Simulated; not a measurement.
# Nudged elastic band run: Cl3GeH4P

The input (input.yaml):

```yaml
crystal:
  periodic: [false, false, false]
  atoms:
    - { symbol: Ge, position_ang: [0.538153, -0.089308, -0.278919] }
    - { symbol: H, position_ang: [0.726667, -0.230053, 1.246778] }
    - { symbol: Cl, position_ang: [2.461172, 0.17786, -1.258183] }
    - { symbol: Cl, position_ang: [-0.716839, 1.629619, -0.733292] }
    - { symbol: Cl, position_ang: [-0.409901, -1.873612, -1.091561] }
    - { symbol: P, position_ang: [-3.242662, 0.236957, 1.490346] }
    - { symbol: H, position_ang: [-2.747285, -0.797521, 0.620056] }
    - { symbol: H, position_ang: [-3.736386, -0.720984, 2.451008] }
    - { symbol: H, position_ang: [-1.978017, 0.354942, 2.174267] }
basis:
  gaussian: { orbitals: def2-SVP }
hamiltonian:
  xc: blyp
  dispersion: d4
neb:
  order_check: false
  images: 5
  f_tol: 0.03
  max_iterations: 60
  final_atoms:
    - { symbol: Ge, position_ang: [-0.72836665, -0.13758074, -0.69372851] }
    - { symbol: H, position_ang: [0.21050146, 0.38163345, 2.9895352] }
    - { symbol: Cl, position_ang: [1.24607146, -0.05024448, 0.25463504] }
    - { symbol: Cl, position_ang: [-0.85194782, 1.49577026, -2.14171585] }
    - { symbol: Cl, position_ang: [-0.83237587, -2.02168571, -1.80721754] }
    - { symbol: P, position_ang: [-2.41414718, 0.12263444, 0.92648638] }
    - { symbol: H, position_ang: [-3.39311245, -0.39709701, 0.00502691] }
    - { symbol: H, position_ang: [-2.13292503, -1.18419909, 1.46334179] }
    - { symbol: H, position_ang: [-0.20879592, 0.47866888, 3.62413657] }
  initial_path:
    images:
      - { positions_ang: [[0.538153, -0.089308, -0.278919], [0.726667, -0.230053, 1.246778], [2.461172, 0.17786, -1.258183], [-0.716839, 1.629619, -0.733292], [-0.409901, -1.873612, -1.091561], [-3.242662, 0.236957, 1.490346], [-2.747285, -0.797521, 0.620056], [-3.736386, -0.720984, 2.451008], [-1.978017, 0.354942, 2.174267]] }
      - { positions_ang: [[0.3562394, -0.05361928, -0.18909921], [0.48767121, -0.14624185, 1.46133815], [2.33369673, 0.13696471, -1.09473017], [-0.84232896, 1.68912683, -0.73630713], [-0.61528657, -1.85381727, -0.97305478], [-2.97464194, 0.14932869, 1.2679483], [-2.89675847, -0.84062031, 0.42284294], [-3.31364698, -0.63098837, 2.35990213], [-1.64004242, 0.23776685, 2.10165977]] }
      - { positions_ang: [[0.17432581, -0.01793056, -0.09927942], [0.24867543, -0.0624307, 1.6758983], [2.20622147, 0.09606941, -0.93127734], [-0.96781891, 1.74863466, -0.73932225], [-0.82067215, -1.83402254, -0.85454857], [-2.70662188, 0.06170039, 1.0455506], [-3.04623195, -0.88371962, 0.22562987], [-2.89090796, -0.54099273, 2.26879626], [-1.30206785, 0.12059169, 2.02905254]] }
      - { positions_ang: [[-0.00758779, 0.01775816, -0.00945963], [0.00967964, 0.02138046, 1.89045845], [2.0787462, 0.05517412, -0.76782451], [-1.09330887, 1.80814249, -0.74233738], [-1.02605772, -1.81422782, -0.73604235], [-2.43860183, -0.02592792, 0.8231529], [-3.19570542, -0.92681893, 0.02841681], [-2.46816895, -0.4509971, 2.1776904], [-0.96409327, 0.00341654, 1.95644531]] }
      - { positions_ang: [[-0.24784741, -0.03402147, -0.23754925], [0.07662025, 0.14146479, 2.25681737], [1.80118795, 0.02003458, -0.42700466], [-1.01285519, 1.70401841, -1.20879687], [-0.9614971, -1.88338045, -1.09310075], [-2.43045028, 0.02359287, 0.8575974], [-3.26150776, -0.75024496, 0.02062018], [-2.35642097, -0.69539776, 1.93957419], [-0.71232749, 0.16183399, 2.5123424]] }
      - { positions_ang: [[-0.48810703, -0.0858011, -0.46563888], [0.14356085, 0.26154912, 2.62317628], [1.52362971, -0.01510495, -0.08618481], [-0.93240151, 1.59989434, -1.67525636], [-0.89693649, -1.95253308, -1.45015914], [-2.42229873, 0.07311365, 0.89204189], [-3.3273101, -0.57367098, 0.01282354], [-2.244673, -0.93979843, 1.70145799], [-0.4605617, 0.32025143, 3.06823948]] }
      - { positions_ang: [[-0.72836665, -0.13758074, -0.69372851], [0.21050146, 0.38163345, 2.9895352], [1.24607146, -0.05024448, 0.25463504], [-0.85194782, 1.49577026, -2.14171585], [-0.83237587, -2.02168571, -1.80721754], [-2.41414718, 0.12263444, 0.92648638], [-3.39311245, -0.39709701, 0.00502691], [-2.13292503, -1.18419909, 1.46334179], [-0.20879592, 0.47866888, 3.62413657]] }
```

Launched with:

```bash
$ dft run input.yaml --threads 4 --pin off --max-ram 5120MiB --backend cpu --events-out ev --progress --plain --runs-dir out
```

Output, in part (warnings, iteration lines, the closing report on the highest movable image, with atoms numbered from 0):

```
NEB end point (image 0): max|allowed force component| = 1.844e-2 eV/Å (the criterion of neb.relax_end_points is 1.000e-2)
NEB end point (image 6): max|allowed force component| = 1.085e-2 eV/Å (the criterion of neb.relax_end_points is 1.000e-2)
NEB iter   1: max|band force component| = 4.944e0 eV/Å  barrier→ = 5.5726 eV  barrier← = 5.7175 eV  Δτ_max = 0.2000 Å  (283 SCF iters)
NEB iter   2: max|band force component| = 1.945e0 eV/Å  barrier→ = 4.4022 eV  barrier← = 4.5472 eV  Δτ_max = 0.2000 Å  (204 SCF iters)
NEB iter   3: max|band force component| = 1.378e0 eV/Å  barrier→ = 3.0976 eV  barrier← = 3.2426 eV  Δτ_max = 0.2000 Å  (179 SCF iters)
NEB iter   4: max|band force component| = 6.873e-1 eV/Å  barrier→ = 2.0801 eV  barrier← = 2.2250 eV  Δτ_max = 0.1580 Å  (146 SCF iters)
NEB iter   5: max|band force component| = 2.541e0 eV/Å  barrier→ = 1.7089 eV  barrier← = 1.8539 eV  CI = image 2  Δτ_max = 0.2000 Å  (139 SCF iters)
NEB iter   6: max|band force component| = 2.100e0 eV/Å  barrier→ = 1.9499 eV  barrier← = 2.0948 eV  CI = image 2  Δτ_max = 0.2000 Å  (141 SCF iters)
NEB iter   7: max|band force component| = 1.694e0 eV/Å  barrier→ = 2.0332 eV  barrier← = 2.1782 eV  CI = image 3  Δτ_max = 0.2000 Å  (145 SCF iters)
NEB iter   8: max|band force component| = 1.264e0 eV/Å  barrier→ = 1.8641 eV  barrier← = 2.0091 eV  CI = image 3  Δτ_max = 0.2000 Å  (146 SCF iters)
NEB iter   9: max|band force component| = 1.772e0 eV/Å  barrier→ = 1.8428 eV  barrier← = 1.9878 eV  CI = image 3  Δτ_max = 0.1988 Å  (140 SCF iters)
NEB iter  10: max|band force component| = 1.880e0 eV/Å  barrier→ = 2.0142 eV  barrier← = 2.1591 eV  CI = image 3  Δτ_max = 0.2000 Å  (141 SCF iters)
NEB iter  11: max|band force component| = 2.104e0 eV/Å  barrier→ = 2.3701 eV  barrier← = 2.5150 eV  CI = image 3  Δτ_max = 0.2000 Å  (143 SCF iters)
NEB iter  12: max|band force component| = 1.765e0 eV/Å  barrier→ = 2.9237 eV  barrier← = 3.0686 eV  CI = image 3  Δτ_max = 0.2000 Å  (144 SCF iters)
NEB iter  13: max|band force component| = 1.072e0 eV/Å  barrier→ = 3.2442 eV  barrier← = 3.3892 eV  CI = image 3  Δτ_max = 0.1983 Å  (143 SCF iters)
NEB iter  14: max|band force component| = 5.800e-1 eV/Å  barrier→ = 3.1037 eV  barrier← = 3.2487 eV  CI = image 3  Δτ_max = 0.1976 Å  (137 SCF iters)
NEB iter  15: max|band force component| = 6.773e-1 eV/Å  barrier→ = 2.9835 eV  barrier← = 3.1284 eV  CI = image 3  Δτ_max = 0.0993 Å  (137 SCF iters)
NEB iter  16: max|band force component| = 3.240e-1 eV/Å  barrier→ = 2.9491 eV  barrier← = 3.0940 eV  CI = image 3  Δτ_max = 0.1997 Å  (130 SCF iters)
NEB iter  17: max|band force component| = 2.467e-1 eV/Å  barrier→ = 2.9133 eV  barrier← = 3.0583 eV  CI = image 3  Δτ_max = 0.1394 Å  (137 SCF iters)
NEB iter  18: max|band force component| = 2.891e-1 eV/Å  barrier→ = 2.8995 eV  barrier← = 3.0445 eV  CI = image 3  Δτ_max = 0.0700 Å  (132 SCF iters)
NEB iter  19: max|band force component| = 1.246e-1 eV/Å  barrier→ = 2.8883 eV  barrier← = 3.0333 eV  CI = image 3  Δτ_max = 0.1399 Å  (129 SCF iters)
NEB iter  20: max|band force component| = 1.825e-1 eV/Å  barrier→ = 2.8811 eV  barrier← = 3.0261 eV  CI = image 3  Δτ_max = 0.0702 Å  (134 SCF iters)
NEB iter  21: max|band force component| = 6.614e-2 eV/Å  barrier→ = 2.8784 eV  barrier← = 3.0233 eV  CI = image 3  Δτ_max = 0.1107 Å  (131 SCF iters)
NEB iter  22: max|band force component| = 4.357e-2 eV/Å  barrier→ = 2.8772 eV  barrier← = 3.0221 eV  CI = image 3  Δτ_max = 0.0661 Å  (128 SCF iters)
NEB iter  23: max|band force component| = 4.739e-2 eV/Å  barrier→ = 2.8766 eV  barrier← = 3.0216 eV  CI = image 3  Δτ_max = 0.0331 Å  (130 SCF iters)
NEB iter  24: max|band force component| = 4.080e-2 eV/Å  barrier→ = 2.8761 eV  barrier← = 3.0211 eV  CI = image 3  Δτ_max = 0.0332 Å  (132 SCF iters)
NEB iter  25: max|band force component| = 3.390e-2 eV/Å  barrier→ = 2.8757 eV  barrier← = 3.0206 eV  CI = image 3  Δτ_max = 0.0332 Å  (133 SCF iters)
NEB iter  26: max|band force component| = 3.246e-2 eV/Å  barrier→ = 2.8752 eV  barrier← = 3.0202 eV  CI = image 3  Δτ_max = 0.0332 Å  (128 SCF iters)
NEB iter  27: max|band force component| = 4.120e-2 eV/Å  barrier→ = 2.8746 eV  barrier← = 3.0195 eV  CI = image 3  Δτ_max = 0.0333 Å  (131 SCF iters)
NEB iter  28: max|band force component| = 4.335e-2 eV/Å  barrier→ = 2.8735 eV  barrier← = 3.0184 eV  CI = image 3  Δτ_max = 0.0166 Å  (130 SCF iters)
NEB iter  29: max|band force component| = 4.305e-2 eV/Å  barrier→ = 2.8731 eV  barrier← = 3.0181 eV  CI = image 3  Δτ_max = 0.0083 Å  (134 SCF iters)
NEB iter  30: max|band force component| = 3.044e-2 eV/Å  barrier→ = 2.8728 eV  barrier← = 3.0177 eV  CI = image 3  Δτ_max = 0.0083 Å  (134 SCF iters)
NEB iter  31: max|band force component| = 3.032e-2 eV/Å  barrier→ = 2.8725 eV  barrier← = 3.0175 eV  CI = image 3  Δτ_max = 0.0166 Å  (124 SCF iters)
NEB iter  32: max|band force component| = 3.051e-2 eV/Å  barrier→ = 2.8719 eV  barrier← = 3.0169 eV  CI = image 3  Δτ_max = 0.0166 Å  (133 SCF iters)
NEB iter  33: max|band force component| = 2.908e-2 eV/Å  barrier→ = 2.8713 eV  barrier← = 3.0163 eV  CI = image 3  Δτ_max = 0.0000 Å  (269 SCF iters)
Total energy: -103419.65015171 eV, -3800.6020427185 hartree
Atom 0 at    -0.223745    -0.101791     0.004243 Å, force     0.001216    -0.025398     0.001438 eV/Å
Atom 1 at     0.188376     0.463052     1.660771 Å, force    -0.003900    -0.009069    -0.003776 eV/Å
Atom 2 at     1.956438     0.038284    -0.421081 Å, force     0.003769     0.003986    -0.003738 eV/Å
Atom 3 at    -1.008969     1.597287    -1.150201 Å, force    -0.007632     0.014378    -0.012275 eV/Å
Atom 4 at    -0.535871    -2.188744    -0.694727 Å, force     0.006812     0.010323     0.010481 eV/Å
Atom 5 at    -2.516738    -0.167687     1.545154 Å, force     0.016998    -0.005743    -0.015598 eV/Å
Atom 6 at    -3.348108     0.339670     0.504480 Å, force    -0.000122     0.007002     0.007760 eV/Å
Atom 7 at    -2.745408    -1.570193     1.428500 Å, force    -0.002625     0.005601     0.002603 eV/Å
Atom 8 at    -0.871072     0.278022     1.743360 Å, force    -0.014515    -0.001079     0.013105 eV/Å
Dipole moment:    -0.380248    -0.028192     0.310920 e Å
```

The forces met the threshold. Neighbouring images differ by up to 2.9 eV, so the band resolves the path poorly. A vibrational analysis at the climbing image gives 2 clearly imaginary modes (1710i, 147i cm⁻¹): a point of higher order, so a lower path passes nearby. The orbitals stay closed-shell, which can raise the energy where a bond breaks towards radicals; this wasn't checked here.

Final band (atoms are numbered from 1 in the order of the input):

```json
{"image": "0", "path coordinate (Å)": "0.00", "energy (kJ/mol)": "0.0", "Ge1–H2 (Å)": "1.54", "P6–H9 (Å)": "1.44", "Ge1–P6 (Å)": "4.19"}
{"image": "1", "path coordinate (Å)": "1.90", "energy (kJ/mol)": "0.0", "Ge1–H2 (Å)": "1.54", "P6–H9 (Å)": "1.44", "Ge1–P6 (Å)": "4.26"}
{"image": "2", "path coordinate (Å)": "3.81", "energy (kJ/mol)": "-0.1", "Ge1–H2 (Å)": "1.54", "P6–H9 (Å)": "1.44", "Ge1–P6 (Å)": "4.18"}
{"image": "3", "path coordinate (Å)": "5.71", "energy (kJ/mol)": "277.0", "Ge1–H2 (Å)": "1.80", "P6–H9 (Å)": "1.72", "Ge1–P6 (Å)": "2.76"}
{"image": "4", "path coordinate (Å)": "7.04", "energy (kJ/mol)": "49.4", "Ge1–H2 (Å)": "2.66", "P6–H9 (Å)": "2.35", "Ge1–P6 (Å)": "2.45"}
{"image": "5", "path coordinate (Å)": "8.37", "energy (kJ/mol)": "-7.5", "Ge1–H2 (Å)": "3.46", "P6–H9 (Å)": "3.02", "Ge1–P6 (Å)": "2.37"}
{"image": "6", "path coordinate (Å)": "9.70", "energy (kJ/mol)": "-14.0", "Ge1–H2 (Å)": "3.84", "P6–H9 (Å)": "3.50", "Ge1–P6 (Å)": "2.35"}
```

The run took 4 min on 4 threads of Arm Neoverse V1, with other jobs on the host, peak memory 0.3 GiB.
